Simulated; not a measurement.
Results of a calculation; reference values are marked as such.
Ionisation ladder of plutonium, from Pu to Pu21+. Each ion is in the ground configuration listed by NIST, and IE = E(next ion) - E(this ion). Code: a radial shooting solver on a logarithmic mesh with Libxc functionals. Model: non-relativistic Kohn-Sham, PBE, spin-polarised, spherical densities, point nucleus; open shells are filled with parallel spins first (spin-orbit coupling, left out, can overturn this in heavy ions); relativity is left out, which matters for an element this heavy.

species,configuration,"IE, Delta-SCF (eV)",<r> HOMO (bohr),"IE, NIST (eV)",kind,error (eV)
Pu,[Rn] 5f6 7s2,5.026,4.92,6.026,exp.,-0.999
Pu+,[Rn] 5f6 7s1,10.179,4.31,11.5,semi-emp.,-1.321
Pu2+,[Rn] 5f6,28.834,1.23,21.1,semi-emp.,+7.734
Pu3+,[Rn] 5f5,43.868,1.18,35.0,semi-emp.,+8.868
Pu4+,[Rn] 5f4,60.083,1.13,49,theory,+11.083
Pu5+,[Rn] 5f3,77.892,1.09,80,theory,-2.108
Pu6+,[Hg] 5f3 6p5,90.429,1.08,95,theory,-4.571
Pu7+,[Hg] 5f3 6p4,103.11,1.62,109,theory,-5.9
Pu8+,[Hg] 5f3 6p3,121.08,1.06,124,theory,-2.9
Pu9+,[Hg] 5f3 6p2,140.07,1.56,139,theory,+1.1
Pu10+,[Hg] 5f2 6p2,160.60,1.52,159,theory,+1.6
Pu11+,[Hg] 5f1 6p2,181.84,1.48,179,theory,+2.8
Pu12+,[Hg] 6p2,185.90,1.45,200,theory,-14.1
Pu13+,[Hg] 6p1,200.76,1.43,219,theory,-18.2
Pu14+,[Hg],236.95,1.35,258,theory,-21.0
Pu15+,[Xe] 4f14 5d10 6s1,254.58,1.33,278,theory,-23.4
Pu16+,[Xe] 4f14 5d10,397.07,0.795,389,theory,+8.1
Pu17+,[Xe] 4f14 5d9,424.45,0.787,416,theory,+8.5
Pu18+,[Xe] 4f14 5d8,452.16,0.779,444,theory,+8.2
Pu19+,[Xe] 4f14 5d7,480.15,0.771,474,theory,+6.2
Pu20+,[Xe] 4f14 5d6,508.38,0.763,503,theory,+5.4
Pu21+,[Xe] 4f14 5d5,544.69,0.755,532,theory,+12.7

Reference values: NIST Atomic Spectra Database (exp. = measured, semi-emp. = semi-empirical, theory = theoretical value adopted there). The ionisation energy per charge of the ion left behind rises most, in proportion, at Pu2+ ([Rn] 5f6), from 5.090 to 9.611 eV. Against the entries that are not theoretical the mean signed error is +8.5 % and the largest +36.7 %. Relativity is left out here, which matters for elements this heavy. Open shells are spherical and high-spin; term and fine-structure splittings are not resolved.

Cost: 23 timed runs behind this took 0.22 to 0.29 s of wall time each (median 0.26 s), on one thread (processor not recorded).
